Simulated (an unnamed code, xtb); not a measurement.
# Isomers of C2H8BGaS in order of energy

5 gas-phase structures of C2H8BGaS, from a drawn sample of its isomers (lower ones may exist). Each was relaxed with GFN2-xTB; where two conformers were screened, the lower at r2SCAN-D4/def2-SVP is listed:

A. a singlet given by its coordinates
B. `B[CH2][GaH][CH2]S`, a singlet
C. a singlet given by its coordinates
D. `B[CH2][Ga]([CH3])[SH]`, a singlet
E. `B[C@@H](S)[GaH][CH3]`, a singlet

A (Å):

```xyz
13

C    -1.6862   -0.2282    1.0339
C     0.1817    1.0732   -1.6434
B    -2.8422    0.1672    1.9142
Ga   -1.6297    0.6655   -0.8417
S    -1.8117   -1.7118   -0.1214
H    -3.9362   -0.1938    1.6863
H    -2.6253    0.9170    2.7886
H    -0.6678   -0.2517    1.4251
H    -3.1405   -1.6956   -0.2197
H    -3.0258    0.9025   -1.5154
H     0.2117    0.8433   -2.7116
H     0.9386    0.4628   -1.1394
H     0.4571    2.1239   -1.5205
```

Close contacts (Å): C1–B3 1.51, C1–Ga4 2.08, C1–S5 1.88, C2–Ga4 2.02, Ga4–S5 2.49, C1–H8 1.09, C2–H11 1.09, C2–H12 1.10, C2–H13 1.09, B3–H6 1.17, B3–H7 1.17, Ga4–H10 1.57, S5–H9 1.33.

C (Å):

```xyz
13

C     1.1608    0.2880   -0.7573
C    -1.7666   -0.2089    0.4912
B     0.8415   -1.3025   -0.5978
Ga   -0.6559    1.1807   -0.6287
S    -0.5227   -1.4896    0.9152
H     1.7331   -1.9620   -0.1841
H     0.2552   -1.7679   -1.5227
H     1.8477    0.6780    0.0050
H     1.6120    0.5127   -1.7286
H    -1.4948    2.4008   -1.2639
H    -2.5093   -0.7402   -0.1118
H    -2.2570    0.0705    1.4269
H     0.1708   -0.7343    1.7821
```

Close contacts (Å): C1–B3 1.63, C1–Ga4 2.03, C2–Ga4 2.10, C2–S5 1.84, B3–S5 2.05, C1–H8 1.10, C1–H9 1.09, C2–H11 1.09, C2–H12 1.09, B3–H6 1.18, B3–H7 1.19, Ga4–H10 1.61, S5–H13 1.34.

Problem. Make a reasoned guess at their ranking by r2SCAN-D4/def2-SVP single-point energy.

Solution. Calculated order at r2SCAN-D4/def2-SVP: D (0.000), A (1.322), C (1.441), E (1.735), B (1.875) eV.

Energies above the lowest of each column, in eV; the last columns are at B3LYP/def2-SVP geometries and were run for some of them only (a dash: not run or not comparable):

| structure | GFN2-xTB | HF/STO-3G | r2SCAN-D4/def2-SVP | B3LYP/def2-SVP | CCSD(T)/def2-SVP + ΔMP2/def2-TZVPP |
| --- | --- | --- | --- | --- | --- |
| D | 0.000 | 0.000 | 0.000 | 0.000 | 0.000 |
| A | 1.253 | 0.840 | 1.322 | 1.385 | 1.299 |
| C | 1.478 | 1.021 | 1.441 | – | – |
| E | 1.504 | 1.920 | 1.735 | – | – |
| B | 1.673 | 1.825 | 1.875 | – | – |

Every level run on D puts it lowest or level with the lowest. Some further structures that were screened fall inside this span and aren't listed. Flexible structures stand in one conformer each, not always the lowest. Frequencies (GFN2-xTB) were run for A, D alone. ΔMP2 is the change of the MP2 energy from the smaller to the larger basis.

Over these structures GFN2-xTB departs from r2SCAN-D4/def2-SVP by 0.099 eV on average once a common shift is removed. The r2SCAN-D4/def2-SVP energy: about 2.6 s on a shared host (unnamed code).

Hardware used for the timed runs behind this: 2 threads of Intel Xeon 6975P-C (Granite Rapids). The machines were shared, and the unnamed code was a development build.
